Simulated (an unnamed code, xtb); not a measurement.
One start relaxed at several levels (xtb for GFN2-xTB, else the unnamed code in def2-TZVP with def2 ECPs; correlated levels with the program's default frozen cores; the unnamed code runs restricted): In(O)H, start shape: bent 120.

```xyz
3

In    -0.1918    -0.4430    -0.4041
O      0.0213     1.4464    -0.8743
H      0.1706    -1.0034     1.2784
```
Charge 0, spin multiplicity 1.

Bonds are judged by distance (1.2 times the sum of covalent radii, 1.32 for bridging hydrogen, 1.5 where pieces are held stiffly; atoms across a flat four-ring of two O, N, S or halogen bridges, and doubly bridged s-block atoms, are not joined).

```tsv
level	first stationary point	lowering from it (kcal/mol)	final structure	point group	In–O bonds (Å)	In–H bonds (Å)	lowest mode (cm⁻¹)	rough cost (core-s, shared machine)
GFN2-xTB	minimum	0.0	same bonds, linear	C∞v	1.811	1.775	337	-
HF	minimum	0.0	same bonds, linear	C∞v	1.810	1.673	494	10
r2SCAN	minimum	0.0	same bonds, linear	C∞v	1.823	1.660	480	30
MP2	minimum	0.0	same bonds, linear	C∞v	1.827	1.652	473	50
CCSD(T)	minimum	0.0	same bonds, linear	C∞v	1.836	1.669	446	500
```

CCSD(T): Frozen orbitals beyond the core potentials: 5.
CCSD(T): The T1 diagnostic is 0.033, a warning sign for a single-reference method.
